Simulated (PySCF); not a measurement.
Isomers of C9H10O2, mass 150.068 u with the commonest isotopes. Computed with PBE0-D3(BJ)/def2-SVP geometry optimisation, gas phase in PySCF. One conformer each, none proved a minimum here; rigid rotors.

Problem. Order these by rotational constant B, largest first.
A. `[CH3:1][O:2]/[CH:3]=[C:4]1/[CH:5]=[CH:6][C:7]([C:8]([CH3:9])=[O:10])=[CH:11]1` with C1–O2–C3–C4 0°, C6–C7–C8–C9 180°
B. `[CH2:1]=[CH:2][C@@H:3]1[CH:4]=[CH:5][CH:6]=[C:7]1[O:8][C:9]([CH3:10])=[O:11]` with C1–C2–C3–C4 -133°, C6–C7–O8–C9 143°, C7–O8–C9–C10 172°
C. `[CH3:1][CH2:2][O:3][C:4](=[O:5])[c:6]1[cH:7][cH:8][cH:9][cH:10][cH:11]1` with C1–C2–O3–C4 83°, C2–O3–C4–O5 1°, O3–C4–C6–C7 -179°
D. `[CH3:1][O:2][CH2:3][c:4]1[cH:5][cH:6][cH:7][cH:8][c:9]1[CH:10]=[O:11]` with C1–O2–C3–C4 180°, O2–C3–C4–C5 0°, C8–C9–C10–O11 180°
E. `[CH3:1][CH2:2][c:3]1[cH:4][cH:5][cH:6][cH:7][c:8]1[C:9](=[O:10])[OH:11]` with C1–C2–C3–C4 -95°, C7–C8–C9–O10 171°, C8–C9–O11–H 179°

Solution. E (1140 MHz), B (927.8 MHz), D (893.7 MHz), A (633.8 MHz), C (610.8 MHz).

Problem. Order these by dipole moment, largest first.
A. `[CH2:1]=[CH:2][C@@H:3]1[CH:4]=[CH:5][CH:6]=[C:7]1[O:8][C:9]([CH3:10])=[O:11]` with C1–C2–C3–C4 -133°, C6–C7–O8–C9 143°, C7–O8–C9–C10 172°
B. `[CH3:1][CH2:2][O:3][C:4](=[O:5])[c:6]1[cH:7][cH:8][cH:9][cH:10][cH:11]1` with C1–C2–O3–C4 83°, C2–O3–C4–O5 1°, O3–C4–C6–C7 -179°
C. `[CH3:1][O:2]/[CH:3]=[C:4]1/[CH:5]=[CH:6][C:7]([C:8]([CH3:9])=[O:10])=[CH:11]1` with C1–O2–C3–C4 0°, C6–C7–C8–C9 180°
D. `[CH3:1][CH2:2][c:3]1[cH:4][cH:5][cH:6][cH:7][c:8]1[C:9](=[O:10])[OH:11]` with C1–C2–C3–C4 -95°, C7–C8–C9–O10 171°, C8–C9–O11–H 179° (2-ethylbenzoic acid)

Solution. C (5.52 D), B (1.78 D), A (1.66 D), D (1.43 D).

Problem. Order these by rotational constant C, largest first.
A. `[CH2:1]=[CH:2][C@@H:3]1[CH:4]=[CH:5][CH:6]=[C:7]1[O:8][C:9]([CH3:10])=[O:11]` with C1–C2–C3–C4 -133°, C6–C7–O8–C9 143°, C7–O8–C9–C10 172°
B. `[CH3:1][O:2][CH2:3][c:4]1[cH:5][cH:6][cH:7][cH:8][c:9]1[CH:10]=[O:11]` with C1–O2–C3–C4 180°, O2–C3–C4–C5 0°, C8–C9–C10–O11 180°
C. `[CH3:1][O:2]/[CH:3]=[C:4]1/[CH:5]=[CH:6][C:7]([C:8]([CH3:9])=[O:10])=[CH:11]1` with C1–O2–C3–C4 0°, C6–C7–C8–C9 180°
D. `[CH3:1][CH2:2][O:3][C:4](=[O:5])[c:6]1[cH:7][cH:8][cH:9][cH:10][cH:11]1` with C1–C2–O3–C4 83°, C2–O3–C4–O5 1°, O3–C4–C6–C7 -179°
E. `[CH3:1][CH2:2][c:3]1[cH:4][cH:5][cH:6][cH:7][c:8]1[C:9](=[O:10])[OH:11]` with C1–C2–C3–C4 -95°, C7–C8–C9–O10 171°, C8–C9–O11–H 179° (2-ethylbenzoic acid)

Solution. A (696.6 MHz), E (662.2 MHz), B (571.2 MHz), D (532.0 MHz), C (497.0 MHz).

```json
{"SMILES": "CCc1ccccc1C(=O)O", "point group": "C1", "Ia (u·Å²)": "361.16", "Ib (u·Å²)": "443.30", "Ic (u·Å²)": "763.21", "κ": "0.30", "μa (D)": "1.16", "μb (D)": "0.83", "μc (D)": "0.07"}
{"SMILES": "CCOC(=O)c1ccccc1", "point group": "C1", "Ia (u·Å²)": "168.84", "Ib (u·Å²)": "827.45", "Ic (u·Å²)": "949.93", "κ": "-0.94", "μa (D)": "0.31", "μb (D)": "1.75", "μc (D)": "0.11"}
{"SMILES": "C=C[C@@H]1C=CC=C1OC(C)=O", "point group": "C1", "Ia (u·Å²)": "290.69", "Ib (u·Å²)": "544.71", "Ic (u·Å²)": "725.44", "κ": "-0.56", "μa (D)": "0.56", "μb (D)": "0.33", "μc (D)": "1.53"}
{"SMILES": "CO/C=C1/C=CC(C(C)=O)=C1", "point group": "Cs", "Ia (u·Å²)": "225.83", "Ib (u·Å²)": "797.39", "Ic (u·Å²)": "1016.78", "κ": "-0.84", "μa (D)": "4.83", "μb (D)": "2.66", "μc (D)": "0.00"}
{"SMILES": "COCc1ccccc1C=O", "point group": "Cs", "Ia (u·Å²)": "325.61", "Ib (u·Å²)": "565.46", "Ic (u·Å²)": "884.74", "κ": "-0.34", "μa (D)": "0.96", "μb (D)": "1.37", "μc (D)": "0.01"}
```

Time and hardware: 5 timed runs behind this (PBE0-D3(BJ)/def2-SVP geometry optimisation; inputs of 21 atoms) took 68 s to 10 min of wall time each (median 2.9 min), on 1 to 2 threads of various Arm Neoverse and Intel Xeon processors (where recorded). Some hosts were shared, so the times are rough.
